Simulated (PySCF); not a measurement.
**SMILES [GeH3][CH2]N[SiH2]C1CC1, C$_{4}$H$_{13}$GeNSi**

Cartesian coordinates in Å; atom numbers follow the order of the lines, from 1:
```xyz
20

Ge    3.434    0.457   -0.312
C     2.178   -1.083   -0.444
N     0.814   -0.752   -0.757
Si   -0.290   -0.263    0.461
C    -1.933   -0.070   -0.423
C    -2.759    1.165   -0.205
C    -3.185   -0.127    0.402
H     3.500    1.212   -1.606
H     3.035    1.448    0.733
H     4.830    0.013    0.004
H     2.182   -1.615    0.509
H     2.569   -1.776   -1.200
H     0.734   -0.320   -1.667
H    -0.299   -1.365    1.434
H     0.039    0.983    1.185
H    -2.015   -0.511   -1.410
H    -2.370    1.931    0.450
H    -3.332    1.556   -1.033
H    -3.083   -0.247    1.470
H    -4.053   -0.627   -0.005
```

Theory: PySCF, GIAO B3LYP/pcSseg-1 magnetisability, rotational g tensor and spin-rotation constants, non-relativistic, gas phase. Geometry: GFN2-xTB.

The calculation is non-relativistic, which matters for the atoms heavier than Zn.

Q: Give the nuclear spin-rotation constants along the inertial axes (H = +C I·J) beside the isotropic shieldings.

A: Rotational constants 4.7095, 0.4441, 0.4294 GHz. A star marks the isotopologue with that one atom substituted, in its own axes.
```tsv
atom	isotope	Caa (kHz)	Cbb (kHz)	Ccc (kHz)	mean (kHz)	σ (ppm)
N3	14N	0.184	0.022	0.014	0.073	234.2
H8	1H	-0.440	-0.030	-0.001	-0.157	28.6
H9	1H	-0.383	-0.015	-0.018	-0.138	28.2
H10	1H	0.045	-0.036	-0.037	-0.010	28.4
H11	1H	-0.492	-0.034	0.005	-0.174	28.7
H12	1H	-0.425	-0.017	-0.014	-0.152	28.3
H13	1H	-0.645	-0.050	0.001	-0.232	31.9
H14	1H	-0.387	-0.009	-0.011	-0.136	27.3
H15	1H	-0.361	0.003	-0.025	-0.128	27.2
H16	1H	-0.501	-0.045	-0.011	-0.186	32.3
H17	1H	-0.466	-0.016	-0.035	-0.173	31.6
H18	1H	-0.409	-0.038	-0.016	-0.154	31.2
H19	1H	-0.476	-0.052	-0.001	-0.177	31.8
H20	1H	-0.136	-0.037	-0.042	-0.071	31.1
Ge1	73Ge*	-1.195	-0.112	-0.112	-0.473	1564.0
C2	13C*	0.673	0.076	0.088	0.279	147.8
Si4	29Si*	-2.614	-0.286	-0.290	-1.063	356.9
C5	13C*	0.670	0.057	0.028	0.252	188.8
C6	13C*	0.548	0.080	0.041	0.223	175.5
```
For the geometry as given, no vibrational averaging.

Q: How do the rotational constants and the g tensor change when H8, H9, H10, H11, H12, H13, H14, H15, H16, H17, H18, H19, H20 are replaced by deuterium?

A: Constants 3.5380, 0.3982, 0.3854 GHz; g -0.0198, -0.0032, -0.0031, against -0.0264, -0.0035, -0.0035 before.

Time and hardware: the PySCF run behind this (20 atoms in its input) took 34 s of wall time on one thread of AMD EPYC 9R45, with a peak memory of 1.1 GiB. The host was shared, so the time is rough.
